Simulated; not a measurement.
Values are calculated unless marked as measured or tabulated.
Polarisability of the potassium ion K7+, [Ne] 3s2, at imaginary frequency. Code: a radial shooting solver on a logarithmic mesh with Libxc functionals. Model: non-relativistic Kohn-Sham, LDA (Slater exchange, VWN5 correlation), spin-polarised, spherical densities, point nucleus. Response by self-consistent Sternheimer equations with the Hartree and adiabatic LDA kernel.

| w (hartree) | alpha1(iw) (bohr^3) | alpha2(iw) (bohr^5) |
|---|---|---|
| 0.00266 | 1.478 | 1.042 |
| 0.0143 | 1.477 | 1.042 |
| 0.0360 | 1.475 | 1.042 |
| 0.0697 | 1.469 | 1.041 |
| 0.118 | 1.452 | 1.038 |
| 0.186 | 1.416 | 1.031 |
| 0.280 | 1.344 | 1.018 |
| 0.413 | 1.216 | 0.9918 |
| 0.605 | 1.015 | 0.9407 |
| 0.892 | 0.7512 | 0.8465 |
| 1.35 | 0.4780 | 0.6903 |
| 2.12 | 0.2616 | 0.4765 |
| 3.59 | 0.1267 | 0.2571 |
| 6.94 | 0.05547 | 0.09715 |
| 17.5 | 0.01804 | 0.02029 |

Static values: alpha1 = 1.478 bohr^3 (0.2190 angstrom^3; uncoupled 2.443), alpha2 = 1.042 bohr^5, alpha3 = 1.188 bohr^7. C6 = 1.536, C8 = 7.412, triple-dipole C9 = 1.647 atomic units. One-pole (London) frequency 4 C6 / (3 alpha1^2) = 0.938 hartree, against 5.342 for minus the highest occupied eigenvalue. The dipole shielding factor is 0.632, as the force sum rule N/Z = 0.632 demands.

The run behind this took 0.37 s of wall time on one thread (processor not recorded).
